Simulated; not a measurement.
Q: The mean radii <r> (bohr) of the occupied orbitals of an atom or ion are listed with their occupations. Calculated with a radial shooting solver on a logarithmic mesh with Libxc functionals: scalar-relativistic Kohn-Sham, LB94 model potential, spin-polarised, spherical densities, finite nucleus; Fermi nuclear charge, rms radius of each element as measured or else 0.836 A^(1/3) + 0.57 fm.

orbital  occ.      <r>
1s up       1  0.01386
1s down     1  0.01386
2s up       1  0.05809
2s down     1  0.05809
2p up       3  0.05391
2p down     3  0.05392
3s up       1   0.1479
3s down     1   0.1480
3p up       3   0.1509
3p down     3   0.1510
3d up       5   0.1364
3d down     5   0.1365
4s up       1   0.2933
4s down     1   0.2925
4p up       3   0.3055

Name the element and its charge. Open shells, if any, are filled with parallel spins first.

A: Z = 91, protactinium, charge +58: Pa58+ in [Ar] 3d10 4s2 4p3. The 1s radius gives Z: for a bare nucleus <r> = (2 gamma + 1)/(2Z) with gamma = sqrt(1 - (Z/c)^2), 0.01371 bohr for Z = 91, and screening makes it slightly larger (0.01386 here). The occupations add up to 33, and the charge is Z minus that.

Run time: the run behind this took 0.16 s on one thread (processor not recorded).
